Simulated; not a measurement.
Reading a saddle point

A first-order saddle point of C2H9AlClN, singlet, PBE0-D4/def2-TZVP, with one imaginary mode of 1420i cm⁻¹:

```xyz
14
angstrom
Al 0.2863 -0.6113 0.1179
C 0.0937 1.3579 0.9700
C -1.4674 -1.3564 -0.2546
Cl 1.6785 -1.6717 1.3257
H 0.7673 1.0729 -0.2462
N 1.2126 0.3001 -1.2623
H -0.7703 1.9482 0.6583
H 0.8778 2.0278 1.3320
H -0.2151 0.7959 1.8656
H -1.3821 -2.3234 -0.7592
H -2.0343 -1.5239 0.6656
H -2.0667 -0.7017 -0.8944
H 2.2163 0.2149 -1.3480
H 0.8036 0.4707 -2.1706
```

Basis: def2-TZVPP and def2-QZVPP; cores frozen in the correlated methods. Extrapolation: Hartree–Fock as exp(−7.88 √X), correlation as X^−2.97.

(1) Which contacts change along the imaginary mode, and what lies on either side? (A judgement: the text doesn't fix the answer.)

(2) Which side is lower, and how far does the saddle lie above each? (Judge from chemistry; the value comes from the calculation.)

No T1 diagnostic of these runs exceeds 0.010.

Answers

(1) By the calculation: The step is C₂H₆AlCl ([CH3][Al]([CH3])[Cl]) + NH₃ → CH₅AlClN ([CH3][Al]([NH2])[Cl]) + CH₄, with the molecules in contact on both sides. Shortening one way: Al1–N6, C2–H5; lengthening the same way: Al1–C2, H5–N6.
| pair | one side (Å) | saddle (Å) | other side (Å) |
| --- | --- | --- | --- |
| Al1–N6 | 2.05 | 1.90 | 1.76 |
| C2–H5 | 3.25 | 1.42 | 1.09 |
| Al1–C2 | 1.96 | 2.15 | 3.27 |
| H5–N6 | 1.02 | 1.35 | 3.00 |

(2) By the calculation: The side with Al1–C2, H5–N6 short is lower by 3.92 kcal/mol; the saddle lies 35.70 kcal/mol above it and 31.78 kcal/mol above the other (CCSD(T) at an estimated basis limit (MP2 extrapolated from triple and quadruple zeta, plus CCSD(T) − MP2 in triple zeta); electronic energies).

The step is the kind of exchange with an N–H group that builds nitride films in atomic layer and chemical vapour deposition.

Labels in which every atom is bracketed show which atoms are joined, not bond orders.

For scale, one of the runs: CCSD(T)/def2-TZVPP, 303 basis functions, launched by `dft run in.yaml --threads 8 --pin off --events-out ev --progress --plain --max-ram 19148MiB`. Hardware: 8 CPU threads of an Intel Xeon 6975P-C, shared host. Wall time 55 s; peak host memory 11 GiB.
